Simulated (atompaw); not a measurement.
**Pseudopotential generation for barium: PAW (atompaw), PBEsol, scalar-relativistic.**

```
Element                 : barium (Ba)
Generator               : atompaw 4.2.0.5
Type                    : PAW
Functional              : PBEsol
Relativity              : scalar-relativistic
Frozen core             : [Xe]
Valence charge          : 2
Reference configuration : 5d0 6s2 6p0
Partial waves           : 6s (bound): rc 3.00 bohr; 6s channel at 1.2 Ry: rc 3.00 bohr; 6p (bound, empty): rc 3.00 bohr; 6p channel at 0.8 Ry: rc 3.00 bohr; 5d (bound, empty): rc 3.00 bohr; 5d channel at 1.15 Ry: rc 3.00 bohr; 4f channel at -0.05 Ry: rc 3.00 bohr
Local potential         : ultrasoft scheme with l = 4 at 1 Ry, radius 2.30 bohr
Core correction         : smooth core density matched at 2.25 bohr
Augmentation charge     : sinc compensation charge, radius 2.85 bohr; PAW radius 3.00 bohr; waves and projectors: custom rrkj vanderbiltortho
```

All-electron outer shells of the reference configuration (PBEsol, scalar-relativistic, ld1.x):

```csv
shell,level (eV),outermost node (bohr),outermost maximum (bohr)
5s,-33.70,0.80,1.47
5p,-18.74,0.86,1.67
6s,-3.25,1.97,4.16
5d,-2.03,1.00,2.49
6p,-1.23,2.36,5.40
```

Task: Is a potential produced?

Result: No. atompaw 4.2.0.5 stopped with "atompaw: The overlap operator has at least one negative eigenvalue!": the overlap operator built from these waves and projectors is not positive definite.

Timing: the atompaw run behind this lasted 4.9 s of wall time on one thread (processor not recorded).
